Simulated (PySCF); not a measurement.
Bonds: Ni1-C2, Ni1-C3, Ni1-C4, Ni1-C5, Ni1-C6, Ni1-I12, Ni1-P13, C2-C3, C2-C6, C3-C4, C4-C5, C5-C6. C2 carries H7; C3 carries H8; C4 carries H9; C5 carries H10; C6 carries H11; P13 carries H14, H15, H16.

Geometry: PBE0-D3(BJ)/def2-SVP; GIAO shifts from PySCF 2.14, gas phase, scalar relativity only through the core potential, averaged over equivalent atoms.

At PBE0/pcSseg-1 (pcSseg-2 on Ni, def2-TZVP on I) (272 basis functions, 5.2 min wall time on 1 thread of an Intel Xeon, shared host):
```
           atoms  δ (ppm)
             Ni1   3560.2
  C2/C3/C4/C5/C6     95.5
H7/H8/H9/H10/H11     4.86
     H14/H15/H16     4.20
             P13   -122.1
```

δ = σ(ref) − σ, references computed at the same level: ⁶¹Ni (σref -1777.90) vs Ni(CO)4; TMS for ¹³C (σref 184.41) and ¹H (σref 31.27); ³¹P (σref 310.13) vs H3PO4.

Estimate the result of repeating the calculation with B3LYP/pcSseg-1 (pcSseg-2 on Ni, def2-TZVP on I).

Answers


```
           atoms  δ at B3LYP/pcSseg-1 (pcSseg-2 on Ni, def2-TZVP on I)  change
             Ni1                                                2773.8  -786.4
  C2/C3/C4/C5/C6                                                  96.8    +1.3
H7/H8/H9/H10/H11                                                  4.84   -0.02
     H14/H15/H16                                                  4.19   -0.01
             P13                                                -114.5    +7.6
```

Referencing at the same level of theory: ⁶¹Ni (σ = -1761.96 ppm) vs Ni(CO)4; TMS for ¹³C (σ = 179.24 ppm) and ¹H (σ = 31.38 ppm); H3PO4 for ³¹P (σ = 297.42 ppm).

The largest change is at Ni1 (Ni bonded to 5 C, I, P). Cost: 272 basis functions, 3.8 min wall time on 1 thread of an Intel Xeon, shared host.

I is described by an effective core potential, so it has no shielding of its own here; spin–orbit effects on the atoms bonded to it, which can be large, are absent, and the values of these neighbours are rough. The averaged C atoms aren't alike in the static structure (σ from 81 to 100 ppm); the average presumes fast exchange among these sites. Experimental scales use liquid or dissolved standards, which lie at an offset from isolated H3PO4.
